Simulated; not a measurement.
Start from `C[Si](O)(F)[SiH3]` and change one element to get `C[Si](F)([SiH3])S`.

PBE0-D4/def2-TZVP geometries, multiplicity 1. Each molecule was computed in one conformer, which needn't be the lowest.

| property | `C[Si](O)(F)[SiH3]` |
| --- | --- |
| HOMO–LUMO gap (PBE0/def2-TZVPP) / eV | 8.22 |
| HOMO–LUMO gap (ωB97M-V/def2-TZVPP) / eV | 11.98 |
| size of the dipole moment (B3LYP/def2-TZVPP) / D | 2.10 |
| LUMO energy (ωB97M-V/def2-TZVPP) / eV | 1.88 |
| LUMO energy (PBE/def2-TZVPP) / eV | -0.68 |
| HOMO energy (PBE/def2-TZVPP) / eV | -6.80 |

**Question.** What does the change do to each property? (Best estimate.)

**Answer.** The calculation gave: 
| property | `C[Si](F)([SiH3])S` | shift |
| --- | --- | --- |
| HOMO–LUMO gap (PBE0/def2-TZVPP) / eV | 7.50 | -0.72 |
| HOMO–LUMO gap (ωB97M-V/def2-TZVPP) / eV | 11.38 | -0.60 |
| size of the dipole moment (B3LYP/def2-TZVPP) / D | 1.28 | -0.82 |
| LUMO energy (ωB97M-V/def2-TZVPP) / eV | 1.64 | -0.24 |
| LUMO energy (PBE/def2-TZVPP) / eV | -0.97 | -0.29 |
| HOMO energy (PBE/def2-TZVPP) / eV | -6.43 | 0.37 |

With PBE0 the HOMO rises by 0.40 eV and the LUMO falls by 0.32 eV, so the gap narrows by about 0.72 eV. PBE moves the HOMO by 0.37 eV and ωB97M-V by 0.36 eV. Dipoles are sizes alone; their direction can turn.

B3LYP here is the variant with VWN-RPA as its local correlation; programs differ in this.

Positive LUMOs are unbound, so they and the gaps depend on the basis.

Wall-clock times of runs on species here (12 atoms): PBE0-D4/def2-TZVPP single point (2 runs), 3.6 to 3.8 s each; B97M-V/def2-TZVPP single point, 11 s; wB97M-V/def2-TZVPP single point (2 runs), 14 s each; PBE0-D4/def2-TZVP relaxation (2 runs), 29 to 48 s each; PBE0-D4/def2-TZVP vibrational analysis, 2.9 min. They ran on 4 threads of Arm Neoverse V1 or Arm Neoverse V2. The hosts were shared with other jobs. The program was a development build.
